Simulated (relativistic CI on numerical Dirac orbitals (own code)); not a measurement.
**Judd-Ofelt analysis for Cm⁴⁺**

Computed by Dirac-Coulomb-Breit CI, KLI orbitals optimised for each configuration, model QED, valence Slater integrals scaled by 0.8 (own radial code, finite nucleus).

Configuration 5f6 alone, in intermediate coupling. Take Ω₂ = 6.5, Ω₄ = 3.75, Ω₆ = 3.45 (10⁻²⁰ cm²) and refractive index n = 1.83 as given. A_ED = 64π⁴e²ν³ n(n² + 2)²/[27h(2J + 1)] Σ Ω_λ |U^λ|², in Gaussian units with ν in cm⁻¹, and A_MD is n³ times the free-ion magnetic-dipole rate; a dash marks a rate that is forbidden or under 2 % of the level's free-ion decay.

Emitting level 5G_2 at 25183 cm⁻¹ (radiative decay alone: multiphonon quenching in a host is left out, and the level can lie too high or too low):

```
  To  ν (cm⁻¹)  U² squared  U⁴ squared  U⁶ squared  Free-ion A(M1) (s⁻¹)
5D_0     25183      0.0188      0.0000      0.0000                     -
7F_1     21496      0.0030      0.0000      0.0000                  21.5
7F_2     18131      0.0002      0.0058      0.0000                  12.1
7F_3     15329      0.0015      0.0033      0.0000                     -
7F_4     12993      0.0001      0.0029      0.0038                     -
7F_5     11150      0.0000      0.0026      0.0008                     -
7F_0     10557      0.0345      0.0000      0.0000                     -
7F_6     10231      0.0000      0.0031      0.0674                     -
5D_1      4987      0.0089      0.0000      0.0000                     -
5L_6      3711      0.0000      0.0252      0.4365                     -
```

(1) Give the rates, branching ratios and the radiative lifetime.

Answers

(1) The rates are:

```
  To  λ (nm)  A_ED (s⁻¹)  A_MD (s⁻¹)  β (%)
5D_0     397        1640           0   59.2
7F_1     465         163         132   10.7
7F_2     552         115        74.4    6.9
7F_3     652        66.9           0    2.4
7F_4     770        45.7           0    1.7
7F_5     897        14.8           0    0.5
7F_0     947         222           0    8.0
7F_6     977         220           0    8.0
5D_1    2005        6.05           0    0.2
5L_6    2695        68.9           0    2.5
```

τ_rad = 3.61e-04 s. Computed level positions enter as ν³, so measured ones would change the rates. For the strongest line (397 nm) and an assumed effective width Δλ = 4.7 nm (300 cm⁻¹), the Füchtbauer-Ladenburg formula σ = λ⁴A/(8πcn²Δλ) gives a peak emission cross-section of 0.34 × 10⁻²⁰ cm².

Timing: the calculation behind this needed 0.22 s of wall time on one thread (processor not recorded).
